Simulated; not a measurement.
Lr LIV, configuration [Kr] 4d10 4f3 7s1 (not the ground configuration).

Method: scalar-relativistic Kohn-Sham, PBE, spin-unpolarised, spherical densities, finite nucleus; Fermi nuclear charge, rms radius 5.95 fm (estimated from 0.836 A^(1/3) + 0.57 fm); computed with a radial shooting solver on a logarithmic mesh with Libxc functionals.

Energy parts (eV):
part                       energy
total                  -965326.86
kinetic                1212612.20
electron-nucleus      -2370345.63
Hartree                 205155.36
exchange-correlation    -12748.79

Orbitals (lengths in bohr, moments of r in powers of bohr; r(max) is where P^2 peaks; r(90%) holds 90 % of the orbital's charge):
| orbital | occ. | eigenvalue (eV) | r(90%) | r(max) |
|---|---|---|---|---|
| 1s | 2 | -156417.9 | 0.0215 | 0.006493 |
| 2s | 2 | -32748.14 | 0.0753 | 0.04015 |
| 2p | 6 | -26494.28 | 0.0760 | 0.03566 |
| 3s | 2 | -10483.45 | 0.182 | 0.1145 |
| 3p | 6 | -8780.659 | 0.195 | 0.1201 |
| 3d | 10 | -7573.686 | 0.183 | 0.09878 |
| 4s | 2 | -4524.591 | 0.361 | 0.2477 |
| 4p | 6 | -3929.659 | 0.391 | 0.2673 |
| 4d | 10 | -3455.168 | 0.401 | 0.2651 |
| 4f | 3 | -3038.066 | 0.376 | 0.2181 |
| 7s | 1 | -1088.823 | 1.37 | 1.098 |

The highest occupied level is 7s at -1088.8 eV. The density falls to 0.001 e/bohr^3 at r = 1.74 bohr. Summed over all electrons, <r^2> = 3.207 bohr^2, which gives a Langevin (diamagnetic) susceptibility term of -2.54 x 10^-6 cm^3/mol.

Time and hardware: the run behind this took 0.12 s of wall time on one thread (processor not recorded).
